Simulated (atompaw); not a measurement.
# Building the PAW (atompaw) potential for Cu (Z = 29) (PBEsol, scalar-relativistic).

```
Element                 : copper
Generator               : atompaw 4.2.0.5
Type                    : PAW
Functional              : PBEsol
Relativity              : scalar-relativistic
Frozen core             : [Ar]
Valence charge          : 11
Reference configuration : 3d10 4s1 4p0
Partial waves           : 4s (bound): rc 3.00 bohr; 4s channel at 1.8 Ry: rc 3.00 bohr; 4p (bound, empty): rc 3.00 bohr; 4p channel at 2.9 Ry: rc 3.00 bohr; 3d (bound): rc 1.25 bohr; 3d channel at 2.95 Ry: rc 1.25 bohr
Local potential         : ultrasoft scheme with l = 3 at -0.5 Ry, radius 2.45 bohr
Core correction         : smooth core density matched at 2.75 bohr
Augmentation charge     : besselshape compensation charge, radius 2.25 bohr; PAW radius 3.00 bohr; waves and projectors: custom rrkj vanderbiltortho
```

All-electron outer shells of the reference configuration (PBEsol, scalar-relativistic, ld1.x):

```tsv
shell	level (eV)	outermost node (bohr)	outermost maximum (bohr)
3s	-114.40	0.29	0.61
3p	-72.00	0.26	0.62
3d	-5.06	–	0.60
4s	-4.61	0.89	2.27
4p	-0.64	0.98	3.56
```

Results:

```
Cutoffs needed                                           : 80 Ry and 120 Ry (the cutoffs (Ry, on a coarse ladder) from which the occupation-weighted sum of valence levels, in a spherical-Bessel basis at the reference potential, stays within 10 and 1 mRy of its value at 400 Ry)
Ghost test                                               : no extra level below or beside the all-electron valence levels (s, p, d, f tested) (spherical-Bessel basis up to 400 Ry, 20 bohr box)
Lowest eigenvalue of the overlap operator                : 0.46 (d channel)
Overlap eigenvalues printed by atompaw (projector basis) : 0.00575, 0.345, 0.494, 7.17, 9.14, 11
Share of each valence orbital outside the PAW sphere     : 4s 40 %, 4p 80 %, 3d 2 %
```

Generation and tests took about 6.4 s on one core of a shared server CPU.
